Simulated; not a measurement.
Species: Np LXXV. Configuration: [Ar] 3d1.

All-electron calculation, scalar-relativistic Kohn-Sham, BLYP, spin-polarised, spherical densities, finite nucleus; open shells are filled with parallel spins first (spin-orbit coupling, left out, can overturn this in heavy ions); Fermi nuclear charge, rms radius 5.7436 fm. Program: a radial shooting solver on a logarithmic mesh with Libxc functionals.

Energy parts (hartree):
| part | energy |
|---|---|
| total | -22169.6813 |
| kinetic | 27176.9198 |
| electron-nucleus | -51225.1121 |
| Hartree | 2127.4704 |
| exchange-correlation | -248.9593 |

Orbitals (lengths in bohr, moments of r in powers of bohr; r(max) is where P^2 peaks):
| orbital | occ. | eigenvalue (hartree) | r(max) |
|---|---|---|---|
| 1s up | 1 | -4606.426 | 0.007972 |
| 1s down | 1 | -4606.422 | 0.007972 |
| 2s up | 1 | -1047.744 | 0.04737 |
| 2s down | 1 | -1047.475 | 0.04737 |
| 2p up | 3 | -907.3342 | 0.04053 |
| 2p down | 3 | -907.1036 | 0.04052 |
| 3s up | 1 | -408.3066 | 0.1302 |
| 3s down | 1 | -407.9575 | 0.1303 |
| 3p up | 3 | -368.1607 | 0.1317 |
| 3p down | 3 | -367.8208 | 0.1317 |
| 3d up | 1 | -339.7646 | 0.1058 |
| 3d down | 0 | -339.3330 | 0.1058 |

The highest occupied level is 3d up at -9245.5 eV. Summed over all electrons, <r^2> = 0.2259 bohr^2, which gives a Langevin (diamagnetic) susceptibility term of -0.179 x 10^-6 cm^3/mol. The spin density at the nucleus is -79.5 e/bohr^3 (1s -12.2, 2s -243.0, 3s 175.6). Spin moment in Bohr magnetons: 1.

Timing: the calculation behind this took 0.17 s (wall time) on one thread (processor not recorded).
